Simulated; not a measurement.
A set of 12 reactions (substitution), with CCSD(T)/CBS values in kJ/mol:

```json
{"reaction": "`CB(C)CN` + `CBO` → `CBOCN` + `CBC`", "ΔE": "69.1"}
{"reaction": "`C[Se][Zr]([F])([F])[Cl]` + `OC#C[SiH3]` → `COC#C[SiH3]` + `[F][Zr]([F])([Cl])[SeH]`", "ΔE": "33.9"}
{"reaction": "`C[N](C)[Al]([OH])[OH]` + `CO[SiH](N)F` → `CN[SiH](F)OC` + `C[NH][Al]([OH])[OH]`", "ΔE": "11.4"}
{"reaction": "`C[Si](C)(Cl)Cl` + `C[NH][AlH][F]` → `C[N](C)[AlH][F]` + `C[SiH](Cl)Cl`", "ΔE": "83.5"}
{"reaction": "`CBC(N)C#N` + `OBO` → `N#COBO` + `CBCN`", "ΔE": "95.8"}
{"reaction": "`FC[O][SnH3]` + `OC(F)F` → `FCOC(F)F` + `[OH][SnH3]`", "ΔE": "20.4"}
{"reaction": "`CC(=O)F` + `CC(=O)O` → `CC(=O)OC(C)=O` + H–F", "ΔE": "25.6"}
{"reaction": "`[CH3][In]([F])[GeH3]` + `N=C=CO` → `COC=C=N` + `[F][InH][GeH3]`", "ΔE": "77.8"}
{"reaction": "`CCC(Cl)Cl` + `O[Si]S` → `CS[Si]O` + `CC(Cl)Cl`", "ΔE": "2.3"}
{"reaction": "`B[CH2][SnH2][CH3]` + `C=C(O)[SiH3]` → `C=C([SiH3])OC` + `B[CH2][SnH3]`", "ΔE": "66.3"}
{"reaction": "`COC=N` + `[SiH3]N[AsH2]` → `CN([SiH3])[AsH2]` + `N=CO`", "ΔE": "-3.1"}
{"reaction": "`[CH3][SnH2][CH2]Cl` + `C#CNCN` → `C#CN(C)CN` + `Cl[CH2][SnH3]`", "ΔE": "50.6"}
```

Gas-phase electronic energies from the program, PBE0-D4/def2-TZVP geometries. CBS: MP2 limit from def2 TZ/QZ plus the TZ coupled-cluster correction, frozen cores. This one scheme is used for every species. Functionals use def2-TZVPP. B3LYP here is the variant with VWN-RPA as its local correlation; programs differ in this. Elements past krypton have def2 core potentials. For As, Ge, In, Se, Sn, Zr outer-core shells are correlated without core-valence functions, which leaves a few kJ/mol of doubt a bond. Scalar relativity is left out up to krypton. Each species was taken in one conformer, which may not be the lowest. Close contacts that the SMILES don't draw, and that count in the energies: H···Zr 2.72 Å in `C[Se][Zr]([F])([F])[Cl]`.

Problem. Give the mean, mean absolute and largest difference (level minus CCSD(T)/CBS, kJ/mol) for: r2SCAN-D4, PBE0-D4, B3LYP-D4, ωB97M-V, PBE0, B3LYP, HF/def2-TZVPP, MP2/def2-TZVPP, SCS-MP2/def2-TZVPP, CCSD(T)/def2-TZVPP, MP2/def2-QZVPP, SCS-MP2/def2-QZVPP, HF/CBS(def2), MP2/CBS(def2). (Best estimate.)

Solution. Computed: 
| level | mean | mean absolute | largest |
| --- | --- | --- | --- |
| r2SCAN-D4 | -1.9 | 5.2 | 13.1 |
| PBE0-D4 | -2.4 | 4.5 | -10.8 |
| B3LYP-D4 | -4.1 | 6.4 | -12.7 |
| ωB97M-V | -1.4 | 4.4 | 11.7 |
| PBE0 | -2.6 | 5.6 | 15.4 |
| B3LYP | -4.4 | 8.9 | 18.1 |
| HF/def2-TZVPP | -7.9 | 13.4 | -26.9 |
| MP2/def2-TZVPP | 1.1 | 2.5 | 6.0 |
| SCS-MP2/def2-TZVPP | -1.8 | 2.6 | -6.4 |
| CCSD(T)/def2-TZVPP | -1.7 | 2.8 | -7.4 |
| MP2/def2-QZVPP | 2.0 | 3.1 | 7.2 |
| SCS-MP2/def2-QZVPP | -0.9 | 1.3 | -2.9 |
| HF/CBS(def2) | -8.2 | 13.7 | -27.4 |
| MP2/CBS(def2) | 2.8 | 4.3 | 9.0 |

The largest T1 diagnostic in the set is 0.016, for `[F][Zr]([F])([Cl])[SeH]` (customary mark 0.02).

CCSD(T)/CBS is a level of theory with its own doubt, and the functionals carry their triple-zeta basis error, so these figures describe this set and don't rank the functionals.

Wall-clock times of runs on species here (2 to 15 atoms): PBE0-D4/def2-TZVPP single point (48 runs), 0.15 to 8 s each on 2 to 4 threads, plus one NVIDIA H100 GPU for 3 of the runs; r2SCAN-D4/def2-TZVPP single point (48 runs), 0.5 to 8 s each on 2 to 4 threads, plus one NVIDIA H100 GPU for 3 of the runs; wB97M-V/def2-TZVPP single point (48 runs), 0.55 to 17 s each on 2 to 4 threads, plus one NVIDIA H100 GPU for 3 of the runs; MP2/def2-QZVPP single point (41 runs), 5.5 to 36 s each on 2 to 4 threads, plus one NVIDIA H100 GPU for 3 of the runs; CCSD(T)/def2-QZVPP single point (7 runs), 0.75 s to 9.2 min each on 2 to 4 threads, plus one NVIDIA H100 GPU for 3 of the runs; PBE0-D4/def2-TZVP vibrational analysis (37 runs), 1.2 s to 3.4 min each on 2 to 4 threads, plus one NVIDIA H100 GPU for 3 of the runs. They ran on various AMD EPYC, Arm Neoverse and Intel Xeon processors (where recorded). Some hosts and some GPUs were shared, so the times are rough. The program was a development build.
